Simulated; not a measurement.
Results of the Gaussian-basis code of the program.

A structure relaxed at PBE0-D4/def2-TZVP, charge 0, multiplicity 1:

| atom | x (Å) | y (Å) | z (Å) |
| --- | --- | --- | --- |
| N1 | -1.967 | 0.921 | 0.358 |
| Al2 | -1.234 | -0.686 | 0.418 |
| C3 | 0.459 | -0.964 | -0.512 |
| Si4 | 1.734 | 0.349 | -0.168 |
| H5 | -1.568 | 1.722 | -0.104 |
| H6 | -2.839 | 1.171 | 0.796 |
| H7 | -1.994 | -1.813 | 1.232 |
| H8 | 0.266 | -0.976 | -1.592 |
| H9 | 0.866 | -1.947 | -0.250 |
| H10 | 3.027 | 0.110 | -0.868 |
| H11 | 2.021 | 0.432 | 1.292 |
| H12 | 1.229 | 1.683 | -0.602 |

Problem. Give its formula and SMILES.

Solution. CH8AlNSi, `[NH2][AlH][CH2][SiH3]`.

Problem. Summarise the bond lengths by kind.

Solution. 1 × Al–N 1.767 Å; 2 × H–N 1.007 Å; 1 × Al–C 1.952 Å; 1 × Al–H 1.585 Å; 1 × C–Si 1.861 Å; 2 × C–H 1.095 to 1.097 Å; 3 × H–Si 1.490 to 1.491 Å.

Wall times of runs on this molecule (12 atoms): PBE0-D4/def2-TZVP relaxation, 1.9 min; PBE0-D4/def2-TZVP vibrational analysis, 2.4 min. They ran on 4 threads of virtual AMD Turin. The hosts were shared, and the program was a development build.
